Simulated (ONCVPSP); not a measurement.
actinium (Ac) ONCV: all-electron and pseudo phase curves

actinium (Ac), optimised norm-conserving Vanderbilt (ONCV), made with ONCVPSP 4.0.1 (PBE, scalar-relativistic). Core [Xe] 4f14 5d10, reference 6s2 6p6 6d1 7s1.75 7p0.25. Waves: 6s+7s: rc 2.90 bohr, ncon 4, nbas 9, qcut 3.1 1/bohr, 2 projectors; 6p+7p: rc 3.65 bohr, ncon 4, nbas 8, qcut 3 1/bohr, 2 projectors; 6d: rc 4.00 bohr, ncon 3, nbas 7, qcut 4.4 1/bohr, 2 projectors, debl 3.6 Ha; f scattering state at 0.12 Ha: rc 4.10 bohr, ncon 4, nbas 9, qcut 2.8 1/bohr, 2 projectors, debl 2.3 Ha. Local part: polynomial inside 2.25 bohr (lpopt 4, dvloc0 0 Ha). Core correction: Teter function, fcfact 4.25, rcfact 1.25.

In the f channel the program set the typed energies aside and used -0.010, 2.290 Ha.

The phase is arctan(r·R′/R) of the radial function R(r), unwrapped; energies in Ha, scanned from -3 to 5 Ha. A pole is an energy at which the radial function vanishes at the test radius. The pseudo phase is shifted by a multiple of π to meet the all-electron one at the reference energy, and phase errors are pseudo minus all-electron; the curves can meet again beyond the range given. Levels narrower than the energy grid can be missing from the lists of poles. Where the grid stepped over a known ghost or core level, its pole and its step of π were put in at the level’s energy.

Question: For each channel, where are the poles, and over which energies does the pseudopotential scatter like the atom?

Answer:

```
channel  radius (bohr)  reference energy (Ha)      poles, all-electron      poles, pseudo  unbroken range about the reference energy with phases within 0.05 rad  phase error 1 Ha above the reference energy (rad)
      s           2.94                  -0.15              -1.44, 1.67  -1.44, 1.53, 3.15                                                              below 1.9                                             -0.005
      p           3.71                  -0.05        -0.71, 1.12, 3.83  -0.71, 1.11, 3.39                                                              below 1.9                                             -0.001
      d           4.06                  -0.09  -2.96, 0.09, 1.58, 3.94   0.09, 1.59, 3.93                                                            -3.0 to 0.5                                             +0.015
      f           4.15                  -0.01         0.02, 1.00, 2.65   0.04, 2.51, 3.51                                                             0.0 to 0.0                                             +2.235
```

Note: no bound ghost flagged; GHOST(+) flagged for f at 70.5 eV.

Phases in the d channel:

```json
{"E (Ha)": "-2.98", "all-electron": "4.598", "pseudo": "1.457"}
{"E (Ha)": "-2.76", "all-electron": "1.451", "pseudo": "1.451"}
{"E (Ha)": "-2.54", "all-electron": "1.445", "pseudo": "1.446"}
{"E (Ha)": "-2.32", "all-electron": "1.439", "pseudo": "1.439"}
{"E (Ha)": "-2.10", "all-electron": "1.431", "pseudo": "1.431"}
{"E (Ha)": "-1.88", "all-electron": "1.421", "pseudo": "1.421"}
{"E (Ha)": "-1.66", "all-electron": "1.409", "pseudo": "1.409"}
{"E (Ha)": "-1.44", "all-electron": "1.394", "pseudo": "1.394"}
{"E (Ha)": "-1.22", "all-electron": "1.373", "pseudo": "1.374"}
{"E (Ha)": "-1.00", "all-electron": "1.345", "pseudo": "1.345"}
{"E (Ha)": "-0.78", "all-electron": "1.299", "pseudo": "1.299"}
{"E (Ha)": "-0.56", "all-electron": "1.210", "pseudo": "1.211"}
{"E (Ha)": "-0.34", "all-electron": "0.928", "pseudo": "0.929"}
{"E (Ha)": "-0.12", "all-electron": "-0.951", "pseudo": "-0.951"}
{"E (Ha)": "0.10", "all-electron": "-1.586", "pseudo": "-1.584"}
{"E (Ha)": "0.32", "all-electron": "-1.822", "pseudo": "-1.815"}
{"E (Ha)": "0.54", "all-electron": "-2.397", "pseudo": "-2.346"}
{"E (Ha)": "0.76", "all-electron": "-4.096", "pseudo": "-4.051"}
{"E (Ha)": "0.98", "all-electron": "-4.487", "pseudo": "-4.477"}
{"E (Ha)": "1.20", "all-electron": "-4.609", "pseudo": "-4.604"}
{"E (Ha)": "1.42", "all-electron": "-4.675", "pseudo": "-4.672"}
{"E (Ha)": "1.64", "all-electron": "-4.725", "pseudo": "-4.723"}
{"E (Ha)": "1.86", "all-electron": "-4.774", "pseudo": "-4.772"}
{"E (Ha)": "2.08", "all-electron": "-4.839", "pseudo": "-4.837"}
{"E (Ha)": "2.30", "all-electron": "-4.971", "pseudo": "-4.971"}
{"E (Ha)": "2.52", "all-electron": "-5.623", "pseudo": "-5.633"}
{"E (Ha)": "2.74", "all-electron": "-7.394", "pseudo": "-7.400"}
{"E (Ha)": "2.96", "all-electron": "-7.662", "pseudo": "-7.663"}
{"E (Ha)": "3.18", "all-electron": "-7.746", "pseudo": "-7.746"}
{"E (Ha)": "3.40", "all-electron": "-7.790", "pseudo": "-7.790"}
{"E (Ha)": "3.62", "all-electron": "-7.820", "pseudo": "-7.820"}
{"E (Ha)": "3.84", "all-electron": "-7.844", "pseudo": "-7.845"}
{"E (Ha)": "4.06", "all-electron": "-7.866", "pseudo": "-7.867"}
{"E (Ha)": "4.28", "all-electron": "-7.889", "pseudo": "-7.892"}
{"E (Ha)": "4.50", "all-electron": "-7.916", "pseudo": "-7.924"}
{"E (Ha)": "4.72", "all-electron": "-7.955", "pseudo": "-7.979"}
{"E (Ha)": "4.94", "all-electron": "-8.028", "pseudo": "-8.140"}
```

The ONCVPSP run behind this took 7.1 s on one thread (processor not recorded).
